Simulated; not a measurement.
## One elementary step

Start structure (SiH$_{4}$Cl$_{2}$O, closed shell), relaxed at PBE0-D4/def2-TZVP:

```
8
angstrom
Si -0.5530 0.4621 -1.0558
O 0.6469 0.8785 -0.0509
Cl -0.1974 -1.3550 -1.9181
Cl -2.3336 0.3272 -0.0642
H -0.6408 1.4949 -2.0939
H 1.3591 -1.2487 2.0331
H 0.8711 -0.8682 2.4533
H 0.8478 0.3091 0.6964
```

The step: SiH₂Cl₂O ([OH][SiH]([Cl])[Cl]) + H₂ → SiH₂Cl₂ ([Cl][SiH2][Cl]) + H₂O; bonds formed: Si1–H7, O2–H6; bonds broken: Si1–O2, H6–H7. Computed with an electronic-structure code (basis: def2-TZVPP and def2-QZVPP); correlated methods freeze the cores. Extrapolation: Hartree–Fock as exp(−7.88 √X), correlation as X^−2.97. Energies below are by CCSD(T) at an estimated basis limit (MP2 extrapolated from triple and quadruple zeta, plus CCSD(T) − MP2 in triple zeta).

Task: What are the electronic barrier and the energy of the step, from the start structure to the end structure? (To be estimated.)

Result: The calculation gives: Barrier 247.5 kJ/mol; step energy 79.4 kJ/mol (uphill); reverse barrier, their difference, 168.1 kJ/mol. Barrier and step energy count from the start structure, the reverse barrier from the end structure.

The saddle point: One imaginary mode of 1333i cm⁻¹.
```json
{"pair": "Si1–H7", "start (Å)": "4.01", "saddle (Å)": "1.68", "end (Å)": "1.47"}
{"pair": "O2–H6", "start (Å)": "3.06", "saddle (Å)": "1.16", "end (Å)": "0.96"}
{"pair": "Si1–O2", "start (Å)": "1.62", "saddle (Å)": "1.83", "end (Å)": "2.85"}
{"pair": "H6–H7", "start (Å)": "0.75", "saddle (Å)": "1.10", "end (Å)": "2.87"}
```

Zero-point energy (harmonic, PBE0-D4): ZPE is 101.1 kJ/mol at the start and 109.4 kJ/mol at the saddle, so the barrier goes from 247.5 to 255.7 kJ/mol.

T1 diagnostic: at most 0.011.

Labels in which every atom is bracketed show which atoms are joined, not bond orders.

For scale, one of the runs: CCSD(T)/def2-TZVPP, 213 basis functions, launched by `dft run in.yaml --threads 4 --pin off --events-out ev --progress --plain --max-ram 9574MiB`. The run took 54 s on 4 CPU threads of an Arm Neoverse V2 (shared host), with 2.8 GiB of host memory at its peak.
